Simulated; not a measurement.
In III, 47 electrons, occupied as [Ar] 3d10 4s1 4p6 4d10 5s2 (not the ground configuration).

All-electron calculation, non-relativistic Kohn-Sham, PBE, spin-polarised, spherical densities, point nucleus; open shells are filled with parallel spins first (spin-orbit coupling, left out, can overturn this in heavy ions); relativity is left out, which matters for an element this heavy. Program: a radial shooting solver on a logarithmic mesh with Libxc functionals.

Energy parts (Ry):
| part | energy |
|---|---|
| total | -11474.46780 |
| kinetic | 11469.95583 |
| electron-nucleus | -27212.82698 |
| Hartree | 4577.76805 |
| exchange-correlation | -309.36471 |

Orbitals (lengths in bohr, moments of r in powers of bohr; r(max) is where P^2 peaks):
orbital  occ.  eigenvalue (Ry)      <r>   r(max)
1s up       1        -1971.687  0.03105  0.02056
1s down     1        -1971.665  0.03105  0.02056
2s up       1        -290.4621   0.1343   0.1140
2s down     1        -290.4441   0.1343   0.1140
2p up       3        -271.3996   0.1146  0.08926
2p down     3        -271.3813   0.1146  0.08926
3s up       1        -56.55494   0.3616   0.3278
3s down     1        -56.53094   0.3616   0.3279
3p up       3        -48.75188   0.3528   0.3143
3p down     3        -48.72702   0.3528   0.3144
3d up       5        -34.29419   0.3242   0.2587
3d down     5        -34.26953   0.3241   0.2587
4s up       1        -10.04940   0.8708   0.7935
4s down     0         -9.95489   0.8726   0.7941
4p up       3         -7.47656   0.9224   0.8230
4p down     3         -7.38904   0.9252   0.8240
4d up       5         -3.23293    1.108   0.9097
4d down     5         -3.16658    1.117   0.9133
5s up       1         -1.81779    2.327    2.051
5s down     1         -1.81197    2.334    2.058

The highest occupied level is 5s down at -24.653 eV. The configuration is held as typed, so some empty levels lie below it. Virial ratio -V/T = 2.00039.

The run behind this needed 0.37 s of wall time on one thread (processor not recorded).
